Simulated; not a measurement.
An input meant for the cluster Si2C4 (charge 0, singlet; atoms displaced at random, 0.08 Å in each coordinate).

```yaml
crystal:
  periodic: [false, false, false]
  atoms:
    - {symbol: Si, position_ang: [0.524224, -0.516829, -3.609934]}
    - {symbol: Si, position_ang: [-0.516297, 0.557745, 3.582268]}
    - {symbol: C, position_ang: [0.293396, -0.394365, -1.969642]}
    - {symbol: h, position_ang: [-0.248920, 0.192846, 1.942358]}
    - {symbol: C, position_ang: [0.170959, -0.179252, -0.674408]}
    - {symbol: C, position_ang: [-0.026707, 0.087201, 0.718093]}
basis:
  gaussian: {orbitals: cc-pVDZ}
hamiltonian: {xc: {name: rPW86-PBE}, dispersion: d4}
scf: {omitted_lower_state_checks: [starts]}
output: {forces: true}
```

```sh
$ dft run in.yaml --threads 4 --pin off --events-out ev --progress --plain --max-ram 8704MiB
```

Shortened log:

```
Error: YAML parse error: error: line 7 column 16: `h` is not an element symbol (H … Og, case-exact)
 --> <input>:7:16
5 |     - {symbol: Si, position_ang: [-0.516297, 0.557745, 3.582268]}
6 |     - {symbol: C, position_ang: [0.293396, -0.394365, -1.969642]}
7 |     - {symbol: h, position_ang: [-0.248920, 0.192846, 1.942358]}
8 |     - {symbol: C, position_ang: [0.170959, -0.179252, -0.674408]}
9 |     - {symbol: C, position_ang: [-0.026707, 0.087201, 0.718093]}
```

What is wrong with this run?

An element symbol is wrong. The program refused the input.

Timing: the calculation behind this (6 atoms in its input) lasted 0.05 s of wall time on 4 threads of Arm Neoverse V2. The host was shared with other jobs. The program was a development build.
